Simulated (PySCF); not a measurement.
Isomers of C8H11FSi, mass 154.061 u with the commonest isotopes. Theory: PBE0/pcSseg-1 in PySCF (dipole) on a GFN2-xTB geometry, gas phase. One conformer each, none proved a minimum here; rigid rotors.

Question: Order these by rotational constant B, smallest first.
A. `[CH2:1]=[CH:2][CH2:3][C:4]#[C:5][C@@:6]1([SiH3:7])[CH2:8][C@H:9]1[F:10]` with C1–C2–C3–C4 -1°
B. `[CH:1]#[C:2][Si@:3]([F:4])([C:5]#[C:6][CH3:7])[CH:8]([CH3:9])[CH3:10]` with C2–Si3–C8–C9 62°
C. `[CH2:1]=[CH:2][C@@H:3]1[CH:4]=[C:5]([SiH2:6][F:7])[CH:8]=[CH:9][CH2:10]1` with C1–C2–C3–C4 -118°, C4–C5–Si6–F7 -1°, C2–C3–C4–C5 -156°, C4–C5–C8–C9 16°, C8–C9–C10–C3 -32°, C2–C3–C10–C9 169°

Answer: A (640.6 MHz), C (691.7 MHz), B (804.5 MHz).

Question: Order these by dipole moment, largest first.
A. `[CH:1]#[C:2][Si@:3]([F:4])([C:5]#[C:6][CH3:7])[CH:8]([CH3:9])[CH3:10]` with C2–Si3–C8–C9 62°
B. `[CH2:1]=[CH:2][C@@H:3]1[CH:4]=[C:5]([SiH2:6][F:7])[CH:8]=[CH:9][CH2:10]1` with C1–C2–C3–C4 -118°, C4–C5–Si6–F7 -1°, C2–C3–C4–C5 -156°, C4–C5–C8–C9 16°, C8–C9–C10–C3 -32°, C2–C3–C10–C9 169°
C. `[CH2:1]=[CH:2][CH2:3][C:4]#[C:5][C@@:6]1([SiH3:7])[CH2:8][C@H:9]1[F:10]` with C1–C2–C3–C4 -1°

Answer: A (2.71 D), B (2.16 D), C (1.24 D).

Question: Order these by radius of gyration √(Σ m r²/M), largest first.
A. `[CH2:1]=[CH:2][C@@H:3]1[CH:4]=[C:5]([SiH2:6][F:7])[CH:8]=[CH:9][CH2:10]1` with C1–C2–C3–C4 -118°, C4–C5–Si6–F7 -1°, C2–C3–C4–C5 -156°, C4–C5–C8–C9 16°, C8–C9–C10–C3 -32°, C2–C3–C10–C9 169°
B. `[CH:1]#[C:2][Si@:3]([F:4])([C:5]#[C:6][CH3:7])[CH:8]([CH3:9])[CH3:10]` with C2–Si3–C8–C9 62°
C. `[CH2:1]=[CH:2][CH2:3][C:4]#[C:5][C@@:6]1([SiH3:7])[CH2:8][C@H:9]1[F:10]` with C1–C2–C3–C4 -1°

Answer: C (2.620 Å), A (2.547 Å), B (2.469 Å).

```json
{"SMILES": "C=CCC#C[C@@]1([SiH3])C[C@H]1F", "point group": "C1", "Ia (u·Å²)": "320.29", "Ib (u·Å²)": "788.94", "Ic (u·Å²)": "1005.22", "κ": "-0.74", "μa (D)": "0.38", "μb (D)": "0.91", "μc (D)": "0.76"}
{"SMILES": "C#C[Si@](F)(C#CC)C(C)C", "point group": "C1", "Ia (u·Å²)": "462.94", "Ib (u·Å²)": "628.22", "Ic (u·Å²)": "787.00", "κ": "-0.28", "μa (D)": "1.55", "μb (D)": "0.36", "μc (D)": "2.19"}
{"SMILES": "C=C[C@@H]1C=C([SiH2]F)C=CC1", "point group": "C1", "Ia (u·Å²)": "286.52", "Ib (u·Å²)": "730.61", "Ic (u·Å²)": "981.46", "κ": "-0.72", "μa (D)": "1.28", "μb (D)": "1.74", "μc (D)": "0.07"}
```

Run times: 3 timed runs behind this (PBE0/pcSseg-1 NMR shielding; inputs of 21 atoms) needed 40 to 97 s of wall time each, on one thread of Arm Neoverse N1 or Arm Neoverse V2. The hosts were shared, so the times are rough.
